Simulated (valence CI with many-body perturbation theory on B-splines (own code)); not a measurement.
# Level structure of Db LV

Method: configuration interaction combined with many-body perturbation theory (CI+MBPT): five valence electrons over a frozen Dirac-Fock core [Kr] 4d10, a basis of 7 s, 7 p, 7 d, 7 f, 4 g, 2 h functions for each j, with the one-electron correlation potential Σ1, the two-electron term Σ2, the three-electron term Σ3, Breit, model QED; selected CI, second order for the rest, scaled by the run's own slope (own B-spline code, finite nucleus).

The last digits are not significant, and no measured levels were compared; by estimate large intervals hold to a few tenths of a per cent, small ones and those within an open d or f shell to about a per cent. Among the levels kept, up to 480 cm⁻¹ of a level comes from second order outside the variational space, and about a tenth of that is noise between levels of different J, which matters for small intervals. Only levels of the ground parity were solved; by the run's estimate the other parity begins above the list, which can be wrong where configurations are misplaced. The start configuration was taken from a lighter ion of the sequence.

Levels 1 to 45 of 50, with energies above the lowest level, (4f5/2^5) J=5/2. "Leading %" is the weight of the configuration and term that name the level; weights of strongly mixed levels are sums over their largest components and can fall short. In the jj column 3d3/2^4 stands for four electrons in 3d with j = 3/2. Lifetimes count E1, E2, E3, M1 and M2 decay at the calculated energies, and are blank where another channel may lead or the interval is too uncertain; long ones can be off by a factor of two.

```
No.  Configuration  Term     J  E (cm⁻¹)  Leading %  Lifetime       g  Second component              Leading jj
  1            4f5   4G°   5/2         0         34             0.767      22 % 4f5 2F°          4f5/2^5 (97 %)
  2            4f5   4G°   7/2    203540         39   3.16 μs   0.980      38 % 4f5 6H°    4f5/2^4 4f7/2 (97 %)
  3            4f5   6H°   5/2    216550         31   3.67 μs   0.907      15 % 4f5 4D°    4f5/2^4 4f7/2 (96 %)
  4            4f5   4F°   3/2    224610         38   6.04 μs   0.832      29 % 4f5 6F°    4f5/2^4 4f7/2 (98 %)
  5            4f5   4D°   1/2    243110         36   3.24 ms  -0.027      33 % 4f5 6F°    4f5/2^4 4f7/2 (95 %)
  6            4f5   2L°  15/2    249460         30             0.987      23 % 4f5 2K°    4f5/2^4 4f7/2 (98 %)
  7            4f5   2H°   9/2    258630         23    284 μs   1.000      19 % 4f5 6H°    4f5/2^4 4f7/2 (93 %)
  8            4f5   2I°  11/2    271560         20   30.1 ms   0.994      20 % 4f5 4I°    4f5/2^4 4f7/2 (95 %)
  9            4f5   2K°  13/2    277600         23   5.16 ms   0.986      21 % 4f5 4L°    4f5/2^4 4f7/2 (94 %)
 10            4f5   2G°   7/2    294100         20   51.6 μs   1.051      15 % 4f5 6F°    4f5/2^4 4f7/2 (88 %)
 11            4f5   2H°   9/2    318500         18    223 μs   1.057      17 % 4f5 2G°    4f5/2^4 4f7/2 (89 %)
 12            4f5   2D°   5/2    336340         19   25.7 μs   1.220      17 % 4f5 2F°    4f5/2^4 4f7/2 (92 %)
 13            4f5   2H°  11/2    348550         24    389 μs   1.083      21 % 4f5 4G°    4f5/2^4 4f7/2 (89 %)
 14            4f5   4P°   3/2    357800         26    144 μs   1.467      20 % 4f5 2P°    4f5/2^4 4f7/2 (96 %)
 15            4f5   6H°   9/2    439340         39   1.70 μs   1.039      19 % 4f5 4G°  4f5/2^3 4f7/2^2 (94 %)
 16            4f5   6F°   5/2    449860         34   1.57 μs   0.916      25 % 4f5 2F°  4f5/2^3 4f7/2^2 (96 %)
 17            4f5   4D°   7/2    454780         28   28.6 μs   1.237      20 % 4f5 2F°    4f5/2^4 4f7/2 (86 %)
 18            4f5   4M°  15/2    458430         35   3.57 μs   1.051      32 % 4f5 4I°  4f5/2^3 4f7/2^2 (98 %)
 19            4f5   6F°   7/2    462150         22   2.13 μs   1.062      19 % 4f5 2G°  4f5/2^3 4f7/2^2 (89 %)
 20            4f5   4F°   3/2    462570         46   2.39 μs   0.770      32 % 4f5 6F°  4f5/2^3 4f7/2^2 (97 %)
 21            4f5   6H°  11/2    463660         40             1.043      24 % 4f5 4K°  4f5/2^3 4f7/2^2 (91 %)
 22            4f5   2P°   1/2    466500         49   2.32 μs   0.182      45 % 4f5 6F°  4f5/2^3 4f7/2^2 (95 %)
 23            4f5   4L°  13/2    470910         31   3.93 μs   1.045      28 % 4f5 6H°  4f5/2^3 4f7/2^2 (94 %)
 24            4f5   4M°  17/2    475370         52   4.94 μs   1.016      20 % 4f5 2L°  4f5/2^3 4f7/2^2 (99 %)
 25            4f5   4F°   5/2    488490         18   2.56 μs   1.160      17 % 4f5 4P°  4f5/2^3 4f7/2^2 (90 %)
 26            4f5   4G°   7/2    494630         37   4.51 μs   0.978      16 % 4f5 4H°  4f5/2^3 4f7/2^2 (94 %)
 27            4f5   6F°   9/2    498610         27   4.23 μs   1.079      23 % 4f5 4I°  4f5/2^3 4f7/2^2 (89 %)
 28            4f5   4L°  15/2    505260         47   7.43 μs   1.002      22 % 4f5 4K°  4f5/2^3 4f7/2^2 (97 %)
 29            4f5   2N°  19/2    507620         38   2.25 ms   1.024      27 % 4f5 4M°  4f5/2^3 4f7/2^2 (97 %)
 30            4f5   2N°  21/2    508050         47    1500 s   1.026      34 % 4f5 2O°  4f5/2^3 4f7/2^2 (99 %)
 31            4f5   4P°   3/2    508870         38   5.12 μs   1.586      21 % 4f5 6P°  4f5/2^3 4f7/2^2 (96 %)
 32            4f5   4H°   9/2    509640         34   6.24 μs   1.034      21 % 4f5 4G°  4f5/2^3 4f7/2^2 (94 %)
 33            4f5   2M°  17/2    514670         52   4.06 ms   0.995      28 % 4f5 2L°  4f5/2^3 4f7/2^2 (99 %)
 34            4f5   2H°  11/2    515540         25             1.006      23 % 4f5 4I°  4f5/2^3 4f7/2^2 (96 %)
 35            4f5   4K°  13/2    516540         32   6.78 μs   1.000      25 % 4f5 2K°  4f5/2^3 4f7/2^2 (97 %)
 36            4f5   2K°  13/2    522600         32   10.1 μs   1.010      22 % 4f5 4K°  4f5/2^3 4f7/2^2 (97 %)
 37            4f5   4I°   9/2    532010         23   3.96 μs   1.044      21 % 4f5 4F°  4f5/2^3 4f7/2^2 (96 %)
 38            4f5   6F°  11/2    532060         26             1.122      22 % 4f5 4G°  4f5/2^3 4f7/2^2 (84 %)
 39            4f5   4G°   5/2    536830         38   7.92 μs   0.847      26 % 4f5 4F°  4f5/2^3 4f7/2^2 (94 %)
 40            4f5   2K°  15/2    548060         41   16.9 μs   1.062      23 % 4f5 2L°  4f5/2^3 4f7/2^2 (97 %)
 41            4f5   2F°   7/2    550560         24   5.60 μs   1.129      23 % 4f5 4F°  4f5/2^3 4f7/2^2 (92 %)
 42            4f5   4G°   5/2    556400         41   2.77 μs   1.070      21 % 4f5 6P°  4f5/2^3 4f7/2^2 (95 %)
 43            4f5   2H°  11/2    560410         35             0.982      23 % 4f5 2I°  4f5/2^3 4f7/2^2 (96 %)
 44            4f5   2D°   3/2    567420         29   5.53 μs   1.236      18 % 4f5 4F°  4f5/2^3 4f7/2^2 (97 %)
 45            4f5   4H°   7/2    567500         34   10.7 μs   0.880      29 % 4f5 2G°  4f5/2^3 4f7/2^2 (95 %)
```

Where two levels of one J and parity lie close, their mixing, g and order are uncertain.

The ionisation energy to 4f4 3H_4 of the next ion comes out as 3155.3 eV. All 50 levels together are meant to be complete up to 598590 cm⁻¹.

Cost: the calculation behind this needed 8 min of wall time on one thread of Intel Xeon at 2.3 GHz. The host was shared with other jobs.
